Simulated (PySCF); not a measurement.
Species: C4H12PSi (charge -1).
Bonds: C1–Si2, Si2–C3, Si2–C4, Si2–C5, C5–P6. Hydrogens: H7, H8, H9 on C1; H10, H11, H12 on C3; H13, H14, H15 on C4; H16, H17 on C5; H18 on P6.

Method: PySCF, PBE0-D3(BJ)/def2-SVP geometry optimisation, gas phase; density fitting, grid level 1; the optimiser is geomeTRIC in internal coordinates, started from a GFN2-xTB structure with every atom displaced at random (about 0.01 Å).

Step 0: E = -21490.4797 eV
```
atom  x, y, z in Å  |  force x, y, z in eV/Å
C1      0.6227    1.0957   -1.3235   -0.836   0.668   0.670
Si2    -0.1524   -0.0886   -0.0411    0.463   0.075   0.394
C3     -1.1647    0.9320    1.2275    1.170  -0.670   0.152
C4     -1.3842   -1.1440   -1.0284   -2.148   1.114   0.891
C5      1.1669   -1.1489    0.8065   -0.473   1.007   0.184
P6      2.3183   -0.0688    1.8494   -0.587  -0.412   1.788
H7     -0.1345    1.7906   -1.7453    0.015  -0.233   0.092
H8      1.0851    0.5915   -2.1542    0.451  -0.555  -0.634
H9      1.3668    1.7286   -0.8294    0.261  -0.021   0.180
H10    -1.9116    0.3306    1.7334   -0.570  -0.402   0.150
H11    -0.4640    1.2772    2.0079    0.230  -0.081  -0.147
H12    -1.6242    1.8003    0.7999   -0.589   0.805  -0.543
H13    -2.1986   -0.5015   -1.4940    0.699  -0.460   0.307
H14    -0.9545   -1.7105   -1.8094    0.888  -0.870  -1.283
H15    -1.9357   -1.8633   -0.3810    0.261   0.197  -0.044
H16     0.7079   -1.8226    1.5321   -0.325  -0.440   0.072
H17     1.7645   -1.7245    0.1154    0.155  -0.683  -0.664
H18     2.8675    0.5376    0.7654    0.936   0.960  -1.565
```

Step 1: E = -21490.7493 eV
```
atom  x, y, z in Å  |  force x, y, z in eV/Å
C1      0.6379    1.0728   -1.2718   -0.005   0.000  -0.205
Si2    -0.1505   -0.1244   -0.0352   -0.061   0.190   0.098
C3     -1.1515    0.8610    1.2335   -0.116   0.131  -0.015
C4     -1.4558   -1.1077   -1.0429    0.285  -0.307  -0.250
C5      1.1729   -1.1190    0.8301    0.177  -0.066  -0.051
P6      2.3110    0.0763    1.8154    0.122   0.109  -0.239
H7     -0.1075    1.7562   -1.7104   -0.065  -0.005  -0.026
H8      1.1369    0.5381   -2.1034   -0.047   0.030   0.120
H9      1.3929    1.6731   -0.7444    0.043  -0.034   0.073
H10    -1.9101    0.2464    1.7496    0.000  -0.028  -0.061
H11    -0.4185    1.2176    1.9760    0.078   0.036   0.004
H12    -1.6601    1.7342    0.7809    0.038  -0.133   0.044
H13    -2.1419   -0.4127   -1.5506   -0.108   0.052  -0.030
H14    -0.9928   -1.7442   -1.8302   -0.088   0.175   0.225
H15    -2.0579   -1.7698   -0.3985   -0.002   0.008   0.031
H16     0.7076   -1.7928    1.5748   -0.008   0.008  -0.041
H17     1.7422   -1.7683    0.1314   -0.143   0.008   0.057
H18     2.9202    0.6745    0.6271   -0.099  -0.173   0.266
```

Task: Estimate the geometry and energy of step 2. (The exact step hangs on the optimiser's Hessian estimate; all steps are aligned on step 1, rigid shifts and turns removed.)

Result: E = -21490.7706 eV, largest force 0.125 eV/Å
```
atom  x, y, z in Å  |  force x, y, z in eV/Å
C1      0.6149    1.0988   -1.2816   -0.015   0.052  -0.035
Si2    -0.1519   -0.0986   -0.0328   -0.005   0.032   0.047
C3     -1.1650    0.8786    1.2314    0.029   0.049   0.025
C4     -1.4326   -1.1154   -1.0378    0.058  -0.068  -0.088
C5      1.1691   -1.1104    0.8266    0.050   0.041  -0.008
P6      2.3456    0.0355    1.8240   -0.035   0.043  -0.097
H7     -0.1431    1.7681   -1.7243    0.005  -0.022   0.013
H8      1.1181    0.5606   -2.1037    0.002  -0.007   0.035
H9      1.3661    1.7047   -0.7521    0.027  -0.010   0.022
H10    -1.9133    0.2486    1.7430    0.027  -0.012  -0.012
H11    -0.4327    1.2511    1.9698   -0.002   0.002  -0.005
H12    -1.6886    1.7358    0.7749   -0.003  -0.028   0.000
H13    -2.1421   -0.4428   -1.5521   -0.019  -0.031   0.014
H14    -0.9518   -1.7422   -1.8111    0.001   0.041   0.050
H15    -2.0170   -1.7861   -0.3852    0.001   0.002   0.014
H16     0.6841   -1.7765    1.5643   -0.031  -0.014  -0.003
H17     1.7077   -1.7761    0.1243   -0.059  -0.027  -0.019
H18     3.0077    0.5778    0.6539   -0.031  -0.042   0.047
```

The energy changes by -0.0213 eV. The first-order estimate −F·Δx gives -0.0359 eV and the mean of the old and new forces, exact on a quadratic surface, -0.0215 eV. The step makes an angle of 78° with the force vector and moves no atom by more than 0.133 Å.

What follows is the cost of the whole optimisation. Hardware: one thread, Arm Neoverse V1 (aarch64) (shared host). Cost: 1.9 min, 0.64 GiB resident at most.
